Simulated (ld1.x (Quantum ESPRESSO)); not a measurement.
**Scattering properties, TM potential for lead (Pb)**

ld1.x (Quantum ESPRESSO) 7.5 input, shortened:

```
&input
   title='Pb', zed=82., rel=1, dft='REVPBE', iswitch=3,
   config='[Xe] 4f14 5d10 6s2 6p2'
 /
 &inputp
   pseudotype=2, tm=.true., lloc=0,
   nlcc=.true., rcore=1.45
 /
2
6P  2  1   2.00   0.00  2.20  2.20  0.0
6S  1  0   2.00   0.00  1.55  1.55  0.0
 &test
   configts(1)='6s2 6p2'
 /
```

The phase is arctan(r·u′/u) with u = r·R(r), unwrapped; energies in Ry, scanned from -3 to 5 Ry. A pole is an energy at which the radial function vanishes at the test radius. The pseudo phase is shifted by a multiple of π to meet the all-electron one at the reference energy, and phase errors are pseudo minus all-electron; the curves can meet again beyond the range given. Levels narrower than the energy grid can be missing from the lists of poles.

```json
{"channel": "s", "radius (bohr)": "2.40", "reference energy (Ry)": "-0.88", "poles, all-electron": "1.15", "poles, pseudo": "0.84, 3.33", "unbroken range about the reference energy with phases within 0.05 rad": "below 1.1", "phase error 1 Ry above the reference energy (rad)": "-0.013"}
{"channel": "p", "radius (bohr)": "2.40", "reference energy (Ry)": "-0.25", "poles, all-electron": "3.22", "poles, pseudo": "2.94", "unbroken range about the reference energy with phases within 0.05 rad": "below 4.8", "phase error 1 Ry above the reference energy (rad)": "-0.012"}
```

Phases in the s channel:

| E (Ry) | all-electron | pseudo |
| --- | --- | --- |
| -3.00 | 1.212 | 1.207 |
| -2.76 | 1.177 | 1.171 |
| -2.52 | 1.130 | 1.125 |
| -2.28 | 1.067 | 1.061 |
| -2.04 | 0.977 | 0.969 |
| -1.80 | 0.836 | 0.827 |
| -1.56 | 0.603 | 0.593 |
| -1.32 | 0.207 | 0.200 |
| -1.08 | -0.332 | -0.334 |
| -0.84 | -0.788 | -0.788 |
| -0.60 | -1.066 | -1.068 |
| -0.36 | -1.232 | -1.237 |
| -0.12 | -1.337 | -1.345 |
| 0.12 | -1.409 | -1.422 |
| 0.36 | -1.462 | -1.480 |
| 0.60 | -1.502 | -1.528 |
| 0.84 | -1.535 | -1.570 |
| 1.08 | -1.563 | -1.613 |
| 1.32 | -1.587 | -1.661 |
| 1.56 | -1.609 | -1.728 |
| 1.80 | -1.628 | -1.858 |
| 2.04 | -1.647 | -2.370 |
| 2.28 | -1.665 | -4.134 |
| 2.52 | -1.683 | -4.504 |
| 2.76 | -1.702 | -4.612 |
| 3.00 | -1.721 | -4.666 |
| 3.24 | -1.742 | -4.702 |
| 3.48 | -1.765 | -4.729 |
| 3.72 | -1.791 | -4.751 |
| 3.96 | -1.821 | -4.770 |
| 4.20 | -1.856 | -4.788 |
| 4.44 | -1.900 | -4.805 |
| 4.68 | -1.956 | -4.822 |
| 4.92 | -2.029 | -4.839 |

Run time: the run behind this needed 3.6 s of wall time on one thread (processor not recorded).
